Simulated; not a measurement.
Geometry optimisation, DFT PBE, scalar-relativistic, plane waves, PAW.

input.yaml

```yaml
crystal:
  lattice:
    - [7.67918, 0.0, 0.0]
    - [3.83959, 6.650365, 0.0]
    - [0.0, 0.0, 18.418765]
  atoms:
    - { symbol: H, position: [0.1666667, 0.1666667, 0.0542925] }
    - { symbol: H, position: [0.6666667, 0.1666667, 0.0542925] }
    - { symbol: H, position: [0.1666667, 0.6666667, 0.0542925] }
    - { symbol: H, position: [0.6666667, 0.6666667, 0.0542925] }
    - { symbol: Si, position: [0.1666667, 0.1666667, 0.1357311] }
    - { symbol: Si, position: [0.6666667, 0.1666667, 0.1357311] }
    - { symbol: Si, position: [0.1666667, 0.6666667, 0.1357311] }
    - { symbol: Si, position: [0.6666667, 0.6666667, 0.1357311] }
    - { symbol: Si, position: [-0.1666667, 0.3333333, 0.178283] }
    - { symbol: Si, position: [0.3333333, 0.3333333, 0.178283] }
    - { symbol: Si, position: [-0.1666667, 0.8333333, 0.178283] }
    - { symbol: Si, position: [0.3333333, 0.8333333, 0.178283] }
    - { symbol: Si, position: [-0.1666667, 0.3333333, 0.3059386] }
    - { symbol: Si, position: [0.3333333, 0.3333333, 0.3059386] }
    - { symbol: Si, position: [-0.1666667, 0.8333333, 0.3059386] }
    - { symbol: Si, position: [0.3333333, 0.8333333, 0.3059386] }
    - { symbol: Si, position: [0.0, 0.0, 0.3484905] }
    - { symbol: Si, position: [0.5, 0.0, 0.3484905] }
    - { symbol: Si, position: [0.0, 0.5, 0.3484905] }
    - { symbol: Si, position: [0.5, 0.5, 0.3484905] }
    - { symbol: O, position: [0.9016332, 0.5636467, 0.4391589], spin: 1.0 }
    - { symbol: O, position: [0.7085482, 0.7000133, 0.4418735] }
magnetization:
  spin_polarized: true
basis:
  ecutwfc: 420.0
kpoints:
  mp_grid: { grid: [2, 2, 1] }
hamiltonian:
  xc: pbe
  pseudopotentials: { kind: paw, paw: { folder: soft_1 } }
scf:
  occupations: { method: gaussian, width: 0.02 }
  lower_state_search: "off"
relax:
  f_tol: 0.03
  max_steps: 60
  adjacent_minimum: "off"
  constraints: [{ sites: [0, 1, 2, 3, 4, 5, 6, 7] }]
```

Launched with:

```bash
$ dft run input.yaml --threads 2 --pin off --max-ram 5120MiB --backend cpu --events-out ev --progress --plain --runs-dir out
```

Problem. Where does it end, and by what steps?

Solution. It converged. Limits of this set-up: coarse k mesh, thin slab, slab without dipole correction, no dispersion correction for a molecule that may bind weakly, a typed lattice constant that wasn't relaxed here. After 21 steps the energy has fallen by 3.443 eV; O22 moved furthest, 2.02 Å. Parted: O21–O22 (1.32 → 3.78 Å). Joined: Si18–O22 (2.67 → 1.56 Å).

| step | energy less start (eV) | largest force component (eV/Å) | accepted |
| --- | --- | --- | --- |
| 0 | 0.0000 | 2.417 | yes |
| 1 | -0.5169 | 0.775 | yes |
| 2 | -0.8220 | 0.889 | yes |
| 3 | -1.1981 | 0.832 | yes |
| 4 | -1.5701 | 0.355 | yes |
| 5 | -1.6573 | 0.378 | yes |
| 6 | -1.6822 | 0.152 | yes |
| 7 | -1.6896 | 0.202 | yes |
| 8 | -1.6974 | 0.114 | yes |
| 9 | -1.6996 | 0.087 | yes |
| 10 | -1.7262 | 0.441 | yes |
| 11 | -1.8765 | 1.107 | yes |
| 12 | -2.2581 | 1.256 | yes |
| 13 | -2.7011 | 0.879 | yes |
| 14 | -3.0833 | 0.592 | yes |
| 15 | -3.2916 | 0.384 | yes |
| 16 | -3.3785 | 0.329 | yes |
| 17 | -3.3894 | 0.381 | yes |
| 18 | -3.4361 | 0.177 | yes |
| 19 | -3.4240 | 0.177 | no |
| 20 | -3.4429 | 0.048 | yes |
| 21 | -3.4433 | 0.021 | yes |

```xyz
22
Lattice="7.6792 0.0000 0.0000 3.8396 6.6504 0.0000 0.0000 0.0000 18.4188" Properties=species:S:1:pos:R:3
H 1.920 1.108 1.000
H 5.759 1.108 1.000
H 3.840 4.434 1.000
H 7.679 4.434 1.000
Si 1.920 1.108 2.500
Si 5.759 1.108 2.500
Si 3.840 4.434 2.500
Si 7.679 4.434 2.500
Si -0.002 2.215 3.275
Si 3.844 2.220 3.298
Si 1.913 5.538 3.271
Si 5.757 5.542 3.275
Si -0.022 2.163 5.652
Si 3.663 2.115 5.671
Si 1.880 5.519 5.616
Si 5.703 5.549 5.652
Si -0.075 -0.044 6.426
Si 3.794 -0.114 6.652
Si 1.798 3.342 6.652
Si 5.639 3.255 5.832
O 9.596 3.356 8.206
O 7.703 6.633 8.206
```

Whether the end is a true minimum wasn't checked by a vibrational analysis.

Time of the run: 8.6 min on 2 threads of Arm Neoverse V1, on a shared host, peak memory 1.5 GiB.
